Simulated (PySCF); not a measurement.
Ga(H)2(Me)(OH2) (CH7GaO), SMILES O.[CH3][GaH2] (of its parts, which are bonded in the computed structure), neutral, multiplicity 1.

Coordinates come from a PBE-D3(BJ)/def2-SVP optimisation.

All values below come from PBE-D3(BJ)/def2-SVP (PySCF).

Frequencies are harmonic and unscaled.

Computed vibrational spectrum:
| mode | ν (cm⁻¹) | IR (km/mol) | moving atoms (share of kinetic energy) |
|---|---|---|---|
| 1 | 71 | 1.1 | H 96 % |
| 2 | 95 | 55.6 | H 95 % |
| 3 | 122 | 5.0 | C 30 %, O 29 %, H 26 %, Ga 15 % |
| 4 | 264 | 31.4 | O 74 %, Ga 20 % |
| 5 | 302 | 17.1 | H 97 % |
| 6 | 408 | 14.4 | H 99 % |
| 7 | 428 | 310.5 | H 91 % |
| 8 | 548 | 20.7 | C 61 %, H 24 %, Ga 16 % |
| 9 | 613 | 29.3 | H 85 %, C 9 % |
| 10 | 624 | 7.9 | H 92 % |
| 11 | 725 | 156.9 | H 94 % |
| 12 | 737 | 129.0 | H 88 %, C 9 % |
| 13 | 747 | 71.9 | H 79 %, C 18 % |
| 14 | 1167 | 5.0 | H 81 %, C 19 % |
| 15 | 1382 | 0.4 | H 96 % |
| 16 | 1383 | 1.9 | H 95 % |
| 17 | 1575 | 58.5 | H 93 % |
| 18 | 1827 | 334.0 | H 98 % |
| 19 | 1836 | 158.4 | H 99 % |
| 20 | 2971 | 8.1 | H 97 % |
| 21 | 3065 | 10.1 | H 91 %, C 9 % |
| 22 | 3081 | 10.2 | H 91 %, C 9 % |
| 23 | 3674 | 55.6 | H 96 % |
| 24 | 3769 | 95.5 | H 93 % |
